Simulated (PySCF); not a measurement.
**¹⁹F chemical shifts**

Method: shielding tensors at PBE0/pcSseg-1 (GIAO), geometry from GFN2-xTB, in PySCF (a single conformation, no solvent model, fast rotation and ring inversion assumed for equivalent nuclei, relativity neglected).

Shieldings were converted by a linear fit to measured shifts: ¹⁹F: δ = 146.13 − 0.903σ +14.6 on sp3 carbon (rms 6.0 ppm, 223 shifts, 7.0 ppm with the 5 outliers that the fit left out vs CFCl3, solution or neat liquid). A few per cent of atoms miss by over 2 rms, more outside the fitted compound classes.

Question: Give the ¹⁹F shifts of `CCC1=C(F)C[P@H](=S)C1`, `Fc1ccc(-n2nccn2)cc1`, `FC(F)(F)C(=P)C(F)(F)F`, `CC1=C(F)C[P@](C)(=S)C1`, `CC(C)=C(C)C[C@H](C)F`.

Answer: 
```tsv
compound	environment	δ (ppm)
CCC1=C(F)C[P@H](=S)C1	vinylic fluorine	-112.0
Fc1ccc(-n2nccn2)cc1	aryl fluorine	-113.8
[F:1][C:2]([F:3])([F:4])[C:5](=[PH:6])[C:7]([F:8])([F:9])[F:10]	F1/3/4: fluorine of a CF3 group (×3)	-59.7
[F:1][C:2]([F:3])([F:4])[C:5](=[PH:6])[C:7]([F:8])([F:9])[F:10]	F8/9/10: fluorine of a CF3 group (×3)	-59.8
CC1=C(F)C[P@](C)(=S)C1	vinylic fluorine	-112.3
CC(C)=C(C)C[C@H](C)F	fluorine on an sp3 carbon	-179.4
```

Cost: 5 timed runs behind this (PBE0/pcSseg-1 NMR shielding; inputs of 11 to 24 atoms) needed 36 s to 2.5 min of wall time each (median 2.2 min), on one thread of Arm Neoverse N1 (where recorded). Some hosts were shared, so the times are rough.
